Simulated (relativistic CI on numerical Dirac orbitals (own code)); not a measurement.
# Mt62+: computed level list

Method of calculation: Dirac-Coulomb-Breit CI, separate exchange-only KLI orbitals for each configuration, model QED (radiative potential, 1s self-energy scaled to tabulated hydrogen-like ionisation energies), unscaled Slater integrals (own radial code, finite nucleus).

CI space (outside the closed core [Ar] 3d10): 4s2.4p6.4d10.4f, 4s2.4p6.4d9.4f2, 4s2.4p5.4d10.4f2, 4s2.4p6.4d10.5s, 4s2.4p4.4d10.4f3, 4s2.4p6.4d10.5p, 4s.4p6.4d10.4f2, 4s2.4p6.4d9.4f.5s, 4s2.4p6.4d8.4f2.5s, 4s2.4p6.4d10.5d, 4s2.4p6.4d9.5s2, 4s2.4p6.4d9.4f.5p, 4s2.4p6.4d10.5f, 4p6.4d10.4f3, 4s2.4p6.4d9.5s.5p, 4s2.4p6.4d10.5g. Levels of other configurations are missing.

The lowest level is 4s2.4p6.4d10.4f 2F°_5/2, with 100 % of that term; Hund's rules for 4s2.4p6.4d10.4f give 2F° with J = 5/2, in agreement.

```
No.    Configuration  Term     J   E (eV)    %  Next component (%)  Landé g
  1  4s2.4p6.4d10.4f   2F°   5/2    0.000  100                        0.846
  2  4s2.4p6.4d10.4f   2F°   7/2   40.298  100                        1.133
  3      4d9.4f2(3H)    4F   5/2  369.729   34               32 4G    0.888
  4      4d9.4f2(3H)    4F   3/2  370.304   84               13 2D    0.470
  5      4d9.4f2(3H)    4G   7/2  374.297   33               24 2F    0.969
  6      4d9.4f2(3H)    2K  13/2  376.174   45               30 4K    0.972
  7      4d9.4f2(3H)    4H   9/2  378.919   31               24 2G    0.969
  8      4d9.4f2(1D)    2D   5/2  380.963   25               23 4F    1.008
  9      4d9.4f2(3H)    4I  11/2  381.103   30               29 2I    0.964
 10      4d9.4f2(3F)    4D   3/2  385.796   33               19 2P    1.104
 11      4d9.4f2(3F)    4G   7/2  385.820   30               25 2F    1.005
 12      4d9.4f2(3F)    4P   1/2  389.094   53               20 4D    1.778
 13      4d9.4f2(3F)    2H   9/2  389.885   30               27 2G    0.998
 14      4d9.4f2(1S)    2D   5/2  404.571   32               20 4D    1.188
 15      4d9.4f2(3H)    4F   7/2  408.234   41               24 4D    1.169
 16      4d9.4f2(3H)    4K  15/2  412.219   70               25 2K    1.079
 17      4d9.4f2(3F)    4F   9/2  412.608   40               39 4G    1.192
 18      4d9.4f2(3H)    4F   5/2  413.335   47               36 2F    0.963
 19      4d9.4f2(3F)    4H  11/2  415.335   51               30 4G    1.144
 20      4d9.4f2(1I)    2G   7/2  416.183   38               32 4D    1.093
 21      4d9.4f2(3F)    4H  13/2  416.934   36               34 2I    1.116
 22      4d9.4f2(3H)    2H   9/2  419.302   46               31 2G    0.997
 23      4d9.4f2(1I)    2L  17/2  419.775   74               26 4K    1.079
 24      4d9.4f2(3F)    4D   5/2  419.972   33               31 2F    1.143
 25      4d9.4f2(3H)    4I  13/2  420.428   41               27 2K    1.054
 26      4d9.4f2(1G)    2H  11/2  421.218   36               27 2I    1.054
 27      4d9.4f2(1G)    2D   3/2  421.360   55               18 2P    0.928
 28      4d9.4f2(3H)    4G   9/2  421.427   52               21 2H    1.105
 29      4d9.4f2(3F)    2G   7/2  421.645   26               25 2F    1.091
 30      4d9.4f2(3F)    4D   1/2  423.236   45               43 2P    0.590
 31      4d9.4f2(3F)    4P   3/2  426.981   44               32 2D    1.228
 32      4d9.4f2(3F)    4H  11/2  427.294   58               19 2H    1.100
 33      4d9.4f2(3P)    4D   7/2  429.686   34               30 2G    1.114
 34      4d9.4f2(1I)    2H   9/2  430.055   44               35 2G    1.033
 35      4d9.4f2(1D)    2D   5/2  433.604   35               19 4F    1.163
 36      4d9.4f2(1I)    2K  15/2  434.180   61               26 4I    1.075
 37      4d9.4f2(3P)    4F   9/2  434.971   41               29 2G    1.133
 38      4d9.4f2(1I)    2I  13/2  436.183   57               22 4H    1.071
 39      4d9.4f2(1I)    2H  11/2  437.070   51               35 2I    1.036
 40      4d9.4f2(3P)    4F   7/2  438.205   54               31 2F    1.194
 41      4d9.4f2(3P)    2P   1/2  438.710   45               32 4P    1.487
 42      4d9.4f2(3P)    2P   3/2  439.639   33               23 4D    1.239
 43      4d9.4f2(3P)    4P   5/2  440.892   41               37 2F    1.212
 44      4d9.4f2(3H)    4G   5/2  444.124   38               25 2F    0.865
 45      4d9.4f2(3H)    4K  17/2  452.254   74               26 2L    1.136
 46      4d9.4f2(3P)    2D   3/2  453.567   37               28 4F    0.855
 47      4d9.4f2(1I)    2G   7/2  454.141   46               30 4H    0.869
 48      4d9.4f2(3H)    2F   7/2  455.806   48               23 2G    1.117
 49      4d9.4f2(3F)    4H  13/2  457.619   55               40 2I    1.144
 50      4d9.4f2(1G)    2H  11/2  458.885   49               39 4G    1.134
 51      4d9.4f2(1G)    2G   9/2  461.751   52               30 4F    1.141
 52      4d9.4f2(3H)    4I  15/2  462.090   54               40 2K    1.120
 53      4d9.4f2(3H)    2H  11/2  463.489   45               36 4G    1.118
 54      4d9.4f2(3F)    2P   3/2  464.142   44               34 2D    1.126
 55      4d9.4f2(3F)    2D   5/2  465.049   47               26 2F    1.161
 56      4d9.4f2(3H)    4H  13/2  472.609   47               41 2I    1.123
 57      4d9.4f2(1D)    2F   7/2  474.703   51               22 4D    1.147
 58      4d9.4f2(1D)    2G   9/2  475.391   45               40 4F    1.162
 59      4d9.4f2(3P)    2P   1/2  479.285   55               26 2S    1.116
 60      4d9.4f2(1D)    2P   3/2  480.951   42               34 2D    1.175
 61      4d9.4f2(1I)    2H   9/2  482.427   31               30 4F    1.092
 62      4d9.4f2(3H)    4F   7/2  488.195   24               21 2G    1.117
 63      4d9.4f2(1D)    2D   5/2  490.629   37               26 4P    1.191
 64      4d9.4f2(1S)    2D   5/2  493.309   55               17 4D    1.201
 65      4d9.4f2(3H)    4K  11/2  502.299   64               31 2I    0.822
 66      4d9.4f2(1D)    2F   5/2  508.645   49               31 4G    0.824
 67      4d9.4f2(3H)    4I   9/2  510.785   47               42 2H    0.834
 68      4d9.4f2(3F)    4H   7/2  515.450   50               43 2G    0.789
 69      4d9.4f2(3F)    2P   1/2  518.120   57               23 4D    0.821
 70      4d9.4f2(1S)    2D   3/2  535.708   44               34 4F    0.765
```

Energies count from the lowest computed level; ° marks odd parity. Percentages are summed over parent terms; the parents shown are those of the largest component, closed shells are left out there.

The mean weight of the leading LS term, summed over parents, in these 70 levels is 47 %, and that of the leading jj configuration (from the same eigenvectors) 96 %, so jj coupling describes them better and the LS labels are nominal.

At this charge energies of transitions that change n are usually good to better than 1 %, and those within a shell (Δn = 0) to a few per cent.

LS names give the leading component of a level, which can be under half, so a name can repeat, a term be missing and a line seem to break the LS rules.

Run time: the calculation behind this took 1.9 s on one thread (processor not recorded).
